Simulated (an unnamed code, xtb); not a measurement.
PBE against PBE0 for C2H8Cl2Si2 (SMILES CC[Si]([SiH3])(Cl)Cl), multiplicity 1. Each level is taken at its own relaxed geometries (xtb for GFN2-xTB; the unnamed code for the rest; where no basis is named, def2-TZVP; DFT functionals carry a dispersion term only where D3 is named).

The structure compared is the lowest at PBE0 among those that both levels reach and that pass the checks made (modes over 15 cm⁻¹, clear bonding, no singlet with degenerate open orbitals and, where defined, T1 under 0.022 for singlets or 0.03 for open shells and <S²> within 0.1 of the pure value). Its geometry at PBE:

```xyz
14

C     -1.7019    -0.7792    -0.5866
C     -1.1876    -0.1287     0.7048
Si     0.3336     0.9515     0.4827
Si     2.2594    -0.1028    -0.3620
Cl     0.8240     1.7667     2.3329
Cl    -0.1415     2.5147    -0.8082
H     -0.9453    -1.4339    -1.0443
H     -1.9798    -0.0220    -1.3333
H     -2.5913    -1.3947    -0.3882
H     -0.9259    -0.8921     1.4570
H     -1.9636     0.5050     1.1653
H      1.9929    -0.6560    -1.7267
H      3.3684     0.8953    -0.4393
H      2.6586    -1.2239     0.5459
```
Charge 0, spin multiplicity 1.

| quantity | GFN2-xTB | PBE | PBE0 |
|---|---|---|---|
| [SiH3]CC([SiH3])(Cl)Cl (C1) above CC[Si]([SiH3])(Cl)Cl (C1) (kcal/mol) | 47.4 | 82.7 | … |
| mean Cl–Si bond (Å) | 2.045 | 2.081 | … |
| mean C–C bond (Å) | 1.526 | 1.535 | … |
| mean C–H bond (Å) | 1.090 | 1.101 | … |
| mean C–Si bond (Å) | 1.915 | 1.879 | … |
| mean Si–H bond (Å) | 1.465 | 1.496 | … |
| mean Si–Si bond (Å) | 2.325 | 2.352 | … |
| highest mode (cm⁻¹) | 3040 | 3046 | … |
| harmonic zero-point energy (kcal/mol) | 57.97 | 57.53 | 59.32 |

Question: Estimate the withheld PBE0 values from the levels shown.

Answer: 
- [SiH3]CC([SiH3])(Cl)Cl (C1) above CC[Si]([SiH3])(Cl)Cl (C1) (kcal/mol), PBE0: 85.2
- mean Cl–Si bond (Å), PBE0: 2.064
- mean C–C bond (Å), PBE0: 1.526
- mean C–H bond (Å), PBE0: 1.094
- mean C–Si bond (Å), PBE0: 1.865
- mean Si–H bond (Å), PBE0: 1.487
- mean Si–Si bond (Å), PBE0: 2.342
- highest mode (cm⁻¹), PBE0: 3129

PBE − PBE0: [SiH3]CC([SiH3])(Cl)Cl (C1) above CC[Si]([SiH3])(Cl)Cl (C1) (kcal/mol) -2.5; mean Cl–Si bond (Å) +0.018; mean C–C bond (Å) +0.009; mean C–H bond (Å) +0.007; mean C–Si bond (Å) +0.014; mean Si–H bond (Å) +0.009; mean Si–Si bond (Å) +0.010; highest mode (cm⁻¹) -83; harmonic zero-point energy (kcal/mol) -1.79.

Energy differences are electronic, without zero-point terms. The ab initio and DFT runs are restricted. Only some starts were tried; other isomers or loose complexes may lie lower. Modes are matched by rank, not by symmetry. 

PBE0 is itself an approximate functional, so these are differences between two approximations. Differences are taken before rounding.
Bonds are judged by distance (1.2 times the sum of covalent radii, 1.32 for bridging hydrogen, 1.5 where pieces are held stiffly; atoms across a flat four-ring of two O, N, S or halogen bridges, and doubly bridged s-block atoms, are not joined).
